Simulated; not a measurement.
`[CH3][SnH]([OH])[OH]`, charge 0, multiplicity 1.

(1) Give a relaxed structure at PBE0-D4/def2-TZVP (the Gaussian-basis code of the program). (Estimate.)

## Answers

(1) The program gave:
Z-matrix (Å, degrees):
```
C
Sn 1 2.120
H 1 1.090 2 110.0
H 1 1.090 2 110.0 3 -120.7
H 1 1.090 2 108.6 3 119.3
O 2 1.968 1 111.9 3 170.1
O 2 1.967 1 103.5 3 -75.2
H 2 1.704 1 120.0 3 49.4
H 6 0.960 2 113.1 1 57.2
H 7 0.960 2 113.6 1 179.7
```
This is one stationary point; other conformers may exist.

Wall-clock time of a run on this molecule (10 atoms): PBE0-D4/def2-TZVP relaxation, 1.7 min. It ran on one NVIDIA H100 GPU, with 2 threads of AMD EPYC 7R13. The host and GPU were shared with other jobs. The program was a development build.
